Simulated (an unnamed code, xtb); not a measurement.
**Relative energy of two structures of C2H4FSi+**

Structure X is a singlet given by its coordinates and structure Y is `C=C[SiH+]F`, a singlet. Both are gas-phase species (loosely bound parts included), relaxed with B3LYP/6-31G*; the shapes shown needn't be the lowest conformers.

X (Å):

```json
{"atom": "C", "x (Å)": "2.3181", "y (Å)": "-1.2716", "z (Å)": "-0.5653"}
{"atom": "C", "x (Å)": "2.2803", "y (Å)": "-0.4131", "z (Å)": "0.4892"}
{"atom": "F", "x (Å)": "1.1735", "y (Å)": "1.0468", "z (Å)": "-2.0750"}
{"atom": "Si", "x (Å)": "1.8758", "y (Å)": "1.5683", "z (Å)": "-0.7507"}
{"atom": "H", "x (Å)": "1.4131", "y (Å)": "-1.7165", "z (Å)": "-0.9729"}
{"atom": "H", "x (Å)": "3.2538", "y (Å)": "-1.5261", "z (Å)": "-1.0596"}
{"atom": "H", "x (Å)": "1.3627", "y (Å)": "-0.3017", "z (Å)": "1.0752"}
{"atom": "H", "x (Å)": "3.1993", "y (Å)": "-0.0817", "z (Å)": "0.9747"}
```

Close contacts (Å): C1–C2 1.36, C2–Si4 2.37, F3–Si4 1.59, C1–H5 1.09, C1–H6 1.09, C2–H7 1.09, C2–H8 1.09.

Y (Å):

```xyz
8

C     0.2309   -2.0924    0.4594
C     0.1274   -0.8661    1.0310
F    -1.3712    0.1659   -1.2066
Si   -0.7368    0.4630    0.2012
H     0.7570   -2.8996    0.9656
H    -0.1955   -2.3315   -0.5126
H     0.5690   -0.6670    2.0071
H    -0.9391    1.8384    0.6750
```

Question: Estimate E(Y) − E(X) at the level CCSD(T)/def2-TZVP.

Answer: Calculated at CCSD(T)/def2-TZVP: E(Y) − E(X) = −8.2 kcal/mol, so structure Y lies lower.

How the difference moves with the method:

| level | geometry | E(Y) − E(X) (kcal/mol) | departure from the last row (kcal/mol) | job, with rough time for the two |
| --- | --- | --- | --- | --- |
| B3LYP/6-31G* | B3LYP/6-31G* | −4.6 | +3.7 | optimisation, 3.1 min |
| HF/def2-TZVP | B3LYP/6-31G* | −13.4 | −5.2 | part of the CCSD(T) run |
| MP2/def2-TZVP | B3LYP/6-31G* | −11.0 | −2.8 | part of the CCSD(T) run |
| CCSD(T)/def2-TZVP | B3LYP/6-31G* | −8.2 |  | single point, 2.9 min |

The levels shown agree on the order. The largest departure from CCSD(T)/def2-TZVP is that of HF/def2-TZVP, 5.2 kcal/mol. Levels run at GFN2-xTB geometries aren't shown.

With harmonic frequencies from B3LYP/6-31G* (ideal gas, rigid rotor, one conformer each, 298.15 K, 1 atm): on the last row, ΔE + ΔZPE = −9.1 kcal/mol. A mode under 50 cm⁻¹ makes harmonic enthalpies and free energies unreliable, so none is given.

The correlated steps freeze 8 core orbitals. Run with the unnamed code; the last row on 1 thread of AMD EPYC (Zen 3) on a shared host.
